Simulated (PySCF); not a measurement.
Input for PySCF:
```python
from pyscf import gto, scf, dft

mol = gto.Mole()
mol.atom = '''
    F    -0.86134566   -0.63254016   -1.02874238
    C    -0.35035604   -0.00774362    0.01889747
    F    -0.84407447    1.21875581    0.05006863
    F    -0.74576507   -0.64039210    1.11088556
    Cl    1.42134135    0.03141469   -0.07666418
'''
mol.basis = '6-31g**'
mol.verbose = 4
mol.build()

mf = dft.RKS(mol)
mf.xc = 'lda,vwn'
mf.kernel()
```

### Question
What does this run give for the number of basis functions, HOMO-LUMO gap, nuclear repulsion energy, dipole moment, Mulliken (on the basis functions themselves) charges in atom order?

### Answer

| Item | Value |
|---|---|
| number of basis functions | 74 |
| HOMO-LUMO gap | 7.22 eV |
| nuclear repulsion energy | 250.0951 Eh |
| dipole moment | 0.07 D |
| Mulliken (on the basis functions themselves) charges in atom order | F1 -0.19, C2 0.57, F3 -0.19, F4 -0.19, Cl5 0.00 |
